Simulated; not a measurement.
Results of a calculation; reference values are marked as such.
Q: Level of theory: scalar-relativistic Kohn-Sham, r2SCAN, spin-polarised, spherical densities, finite nucleus; open shells are filled with parallel spins first (spin-orbit coupling, left out, can overturn this in heavy ions); meta-GGA in the generalised Kohn-Sham scheme; Fermi nuclear charge, rms radius of each element as measured or else 0.836 A^(1/3) + 0.57 fm (a radial shooting solver on a logarithmic mesh with Libxc functionals). Each species is in its NIST ground configuration. Rank Bh4+, Hs4+, Rf4+, Db4+, Sg4+ by Delta-SCF ionisation energy (eV), largest first.

A: Rf4+ 65.929, Hs4+ 51.828, Bh4+ 49.197, Sg4+ 46.464, Db4+ 43.558.

Run times: 10 timed runs behind this took 0.28 to 0.32 s of wall time each (median 0.29 s), on one thread (processor not recorded).
